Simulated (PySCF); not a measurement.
Isomers of C5H9NO3, one GFN2-xTB conformer each. Single-point energies are computed at PBE0/pcSseg-1 (PySCF, gas phase, no added dispersion term), electronic only.

```
         SMILES  GFN2-xTB relative energy (kJ/mol)
CN(C)C(=O)COC=O                                0.0
 NC(=O)C1OCCCO1                                2.3
```

Conformers: `[CH3:1][N:2]([CH3:3])[C:4](=[O:5])[CH2:6][O:7][CH:8]=[O:9]` with C1–N2–C4–O5 -4°, N2–C4–C6–O7 -173°, C4–C6–O7–C8 71°, C6–O7–C8–O9 8°; `[NH2:1][C:2](=[O:3])[CH:4]1[O:5][CH2:6][CH2:7][CH2:8][O:9]1` with H–N1–C2–O3 -178° and 0°, N1–C2–C4–O5 -172°, C2–C4–O5–C6 70°, C4–O5–C6–C7 56°, O5–C6–C7–C8 -54°, C6–C7–C8–O9 55°.

What does PBE0/pcSseg-1 give for the same structures?

```json
{"SMILES": "CN(C)C(=O)COC=O", "PBE0/pcSseg-1 E (Eh)": "-475.79945", "PBE0/pcSseg-1 (kJ/mol)": "0.0", "GFN2-xTB (kJ/mol)": "0.0", "point group": "C1"}
{"SMILES": "NC(=O)C1OCCCO1", "PBE0/pcSseg-1 E (Eh)": "-475.79538", "PBE0/pcSseg-1 (kJ/mol)": "10.7", "GFN2-xTB (kJ/mol)": "2.3", "point group": "C1"}
```

Both levels put the same isomer lowest. As drawn, the lower has a C(=O)–O unit, which the higher lacks; the higher has an N–H bond, which the lower lacks.

Which frontier levels, dipoles and rotational constants go with these structures?

| SMILES | HOMO (eV, PBE0/pcSseg-1) | LUMO (eV) | dipole (D) | A, B, C (MHz) |
| --- | --- | --- | --- | --- |
| CN(C)C(=O)COC=O | -7.18 | 0.39 | 4.57 | 3138, 1038, 954.9 |
| NC(=O)C1OCCCO1 | -7.08 | 0.38 | 3.43 | 2685, 1524, 1240 |

Cost: of two timed runs behind this (PBE0/pcSseg-1 NMR shielding; inputs of 18 atoms), the shorter took 37 s of wall time and the longer 45 s, on one thread of Intel Xeon Platinum 8488C. The hosts were shared with other jobs.
